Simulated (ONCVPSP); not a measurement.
## Pseudopotential generation for gold (Au): ONCV, PBE, scalar-relativistic.

```json
{
 "Element": "Au",
 "Generator": "ONCVPSP 4.0.1",
 "Type": "optimised norm-conserving Vanderbilt (ONCV)",
 "Functional": "PBE",
 "Relativity": "scalar-relativistic",
 "Frozen core": "[Kr] 4d10 4f14",
 "Valence charge": "19",
 "Reference configuration": "5s2 5p6 5d10 6s1",
 "Partial waves": "5s+6s: rc 1.35 bohr, ncon 3, nbas 6, qcut 11.2 1/bohr, 2 projectors; 5p: rc 1.25 bohr, ncon 4, nbas 8, qcut 5.2 1/bohr, 2 projectors, debl 1.7 Ha; 5d: rc 1.45 bohr, ncon 4, nbas 8, qcut 7.2 1/bohr, 2 projectors, debl 1.6 Ha",
 "Local potential": "polynomial inside 1.05 bohr (lpopt 2, dvloc0 4 Ha)",
 "Core correction": "Teter function, parameters optimised by the program"
}
```

All-electron outer shells of the reference configuration (PBE, scalar-relativistic, ld1.x):

| shell | level (eV) | outermost node (bohr) | outermost maximum (bohr) |
| --- | --- | --- | --- |
| 5s | -108.37 | 0.48 | 0.84 |
| 4f | -81.12 | – | 0.37 |
| 5p | -59.78 | 0.52 | 0.96 |
| 5d | -6.88 | 0.56 | 1.21 |
| 6s | -5.76 | 1.11 | 2.32 |

Question: Is a potential produced?

Answer: No. ONCVPSP 4.0.1 stopped with "ERROR pspot: first pseudo wave function has node, program will stop": the optimised pseudo-wave of the first projector has a node, so the radial equation cannot be inverted for a potential. It happened in the s channel.

The ONCVPSP run behind this lasted 0.14 s of wall time on one thread (processor not recorded).
